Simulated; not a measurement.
The niobium ion Nb2+, configuration [Kr] 4d3.

All-electron calculation, scalar-relativistic Kohn-Sham, PBE, spin-polarised, spherical densities, point nucleus; open shells are filled with parallel spins first (spin-orbit coupling, left out, can overturn this in heavy ions). Program: a radial shooting solver on a logarithmic mesh with Libxc functionals.

Energy parts (eV):
part                       energy
total                 -103917.950
kinetic                106999.186
electron-nucleus      -249685.439
Hartree                 41987.045
exchange-correlation    -3218.742

Orbitals (lengths in bohr, moments of r in powers of bohr):
orbital  occ.  eigenvalue (eV)   <1/r>
1s down     1        -18826.10   42.40
1s up       1        -18826.09   42.40
2s up       1        -2648.525   9.526
2s down     1        -2648.228   9.527
2p up       3        -2366.712   9.272
2p down     3        -2366.494   9.272
3s up       1        -456.5358   3.253
3s down     1        -456.3819   3.252
3p up       3        -364.4330   3.091
3p down     3        -364.2605   3.091
3d up       5        -213.9357   2.854
3d down     5        -213.6623   2.854
4s up       1         -76.5575   1.171
4s down     1         -74.7586   1.181
4p up       3         -52.6512   1.032
4p down     3         -50.6043   1.042
4d up       3         -19.9850  0.7161
4d down     0         -17.6845  0.7150
5s up       0         -17.4663  0.4282
5p up       0         -12.6235  0.3551

The highest occupied level is 4d up at -19.985 eV. The density falls to 0.001 e/bohr^3 at r = 3.62 bohr.

The calculation behind this took 0.24 s (wall time) on one thread (processor not recorded).
